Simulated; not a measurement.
C2H6F2OSi, SMILES `CC[Si](O)(F)F`. Total charge 0; spin multiplicity 1.

```json
{"atom": "C1", "x (Å)": "0.829", "y (Å)": "0.728", "z (Å)": "-1.168"}
{"atom": "C2", "x (Å)": "0.598", "y (Å)": "-0.567", "z (Å)": "-0.389"}
{"atom": "Si3", "x (Å)": "-0.839", "y (Å)": "-0.504", "z (Å)": "0.753"}
{"atom": "O4", "x (Å)": "-0.619", "y (Å)": "0.670", "z (Å)": "1.851"}
{"atom": "F5", "x (Å)": "-1.057", "y (Å)": "-1.900", "z (Å)": "1.481"}
{"atom": "F6", "x (Å)": "-2.195", "y (Å)": "-0.247", "z (Å)": "-0.039"}
{"atom": "H7", "x (Å)": "1.691", "y (Å)": "0.638", "z (Å)": "-1.833"}
{"atom": "H8", "x (Å)": "1.015", "y (Å)": "1.567", "z (Å)": "-0.494"}
{"atom": "H9", "x (Å)": "-0.037", "y (Å)": "0.984", "z (Å)": "-1.782"}
{"atom": "H10", "x (Å)": "0.440", "y (Å)": "-1.408", "z (Å)": "-1.073"}
{"atom": "H11", "x (Å)": "1.483", "y (Å)": "-0.823", "z (Å)": "0.204"}
{"atom": "H12", "x (Å)": "-1.308", "y (Å)": "0.861", "z (Å)": "2.489"}
```

**Question.** List the harmonic frequencies (cm⁻¹, unscaled) at PBE0-D4/def2-TZVP. (Best estimate.)

**Answer.** The program gave: 60, 131, 171, 186, 257, 293, 337, 348, 404, 671, 697, 780, 901, 928, 961, 992, 1005, 1051, 1261, 1286, 1411, 1441, 1498, 1501, 3052, 3055, 3094, 3126, 3133, 3929.

**Question.** Is this a minimum?

**Answer.** Yes, all 30 modes are real.

**Question.** Give the ideal-gas thermochemistry at 298.15 K and 1 bar (rigid rotor, harmonic oscillator; point group C1, symmetry number 1).

**Answer.** Zero-point energy 227.0 kJ/mol; H(298) − E = 250.7 kJ/mol; entropy 366.9 J/(mol·K), of which translation 167.7, rotation 114.6, vibration 84.5; G(298) − E = 141.4 kJ/mol. Modes under 100 cm⁻¹ are hindered rotations or soft bends, so the harmonic entropy is rough.

**Question.** Rotational constants (cm⁻¹)?

**Answer.** 0.1276, 0.06871, 0.0681.

Wall times of runs on this molecule (12 atoms): PBE0-D4/def2-TZVP relaxation, 30 s; PBE0-D4/def2-TZVP vibrational analysis, 3.2 min. They ran on 4 threads of Arm Neoverse V2. The hosts were shared, and the program was a development build.
